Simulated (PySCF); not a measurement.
**Working with the constants of AtN⁺**

PBE constants of AtN⁺, ²Π (doublet), unpaired electrons π ↑ (basis At cc-pVDZ-PP with ECP60, N cc-pVDZ; scalar-relativistic core potentials; PySCF 2.14; masses 209.9871 and 14.0031 u):

- ωe: 648.6 cm⁻¹
- ωexe: 6.89 cm⁻¹
- Be: 0.3185 cm⁻¹
- αe: 0.00316 cm⁻¹
- D (centrifugal): 3.07e-07 cm⁻¹

(1) Give the vibrational terms G(v) and spacings up to v = 6.

Spin–orbit coupling is left out, which matters for elements this heavy, above all for dissociation energies. The state was picked by a PBE0 search and need not be the measured ground state.

## Answers

(1) G(v) = ωe(v+½) − ωexe(v+½)².

```tsv
v	G(v) (cm⁻¹)	G(v) − G(v−1)	Bv (cm⁻¹)
0	323		0.3169
1	957	635	0.3138
2	1578	621	0.3106
3	2186	607	0.3074
4	2779	593	0.3043
5	3359	580	0.3011
6	3925	566	0.2980
```
